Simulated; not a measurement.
The francium ion Fr+, 86 electrons, occupied as [Rn].

Calculated with a radial shooting solver on a logarithmic mesh with Libxc functionals: Dirac Kohn-Sham, LDA (Slater exchange, Perdew-Zunger correlation), spin-unpolarised, spherical densities, finite nucleus; Fermi nuclear charge, rms radius 5.6951 fm.

Energy parts (eV):
| part | energy |
|---|---|
| total | -661391.40 |
| kinetic | 787117.48 |
| electron-nucleus | -1687509.33 |
| Hartree | 250431.31 |
| exchange-correlation | -11430.87 |

Orbitals (lengths in bohr, moments of r in powers of bohr; r(90%) holds 90 % of the orbital's charge):
orbital	occ.	eigenvalue (eV)	<r^4>	r(90%)	<1/r>	<r>
1s1/2	2	-101029.7	2.633e-07	0.0273	111.2	0.01481
2s1/2	2	-18471.39	0.00003672	0.0969	27.80	0.06152
2p1/2	2	-17796.11	0.00002129	0.0843	27.78	0.05013
2p3/2	4	-14890.40	0.00003697	0.0970	21.36	0.05968
3s1/2	2	-4559.202	0.001314	0.236	10.16	0.1600
3p1/2	2	-4249.159	0.001124	0.228	10.08	0.1507
3p3/2	4	-3589.979	0.001683	0.251	8.394	0.1680
3d3/2	4	-3082.216	0.001083	0.226	8.299	0.1453
3d5/2	6	-2944.715	0.001218	0.233	7.939	0.1505
4s1/2	2	-1105.840	0.02767	0.502	4.344	0.3503
4p1/2	2	-968.1592	0.02859	0.507	4.238	0.3497
4p3/2	4	-801.1417	0.04172	0.557	3.652	0.3853
4d3/2	4	-577.1775	0.04567	0.572	3.466	0.3852
4d5/2	6	-546.0896	0.05089	0.588	3.340	0.3962
4f5/2	6	-252.9679	0.06267	0.618	3.044	0.3945
4f7/2	8	-245.3432	0.06622	0.626	2.996	0.4002
5s1/2	2	-226.0037	0.5625	1.06	1.877	0.7503
5p1/2	2	-175.2054	0.7081	1.13	1.763	0.7886
5p3/2	4	-139.1497	1.062	1.25	1.547	0.8720
5d3/2	4	-65.6729	2.189	1.50	1.301	1.017
5d5/2	6	-60.6794	2.500	1.55	1.254	1.050
6s1/2	2	-33.7846	17.83	2.53	0.7447	1.761
6p1/2	2	-21.0464	34.09	2.98	0.6361	2.040
6p3/2	4	-16.3610	57.69	3.40	0.5499	2.323

The highest occupied level is 6p3/2 at -16.361 eV. The electron density at the nucleus is 4.069e+06 e/bohr^3. For comparison, the ionisation energy in NIST's Atomic Spectra Database is 22 eV (semi-empirical). In exact Kohn-Sham theory the highest level is minus the ionisation energy, but local and semilocal functionals leave it too shallow, through self-interaction and a potential that decays too fast; potentials with the right tail come closer.

The calculation behind this needed 0.24 s of wall time on one thread (processor not recorded).
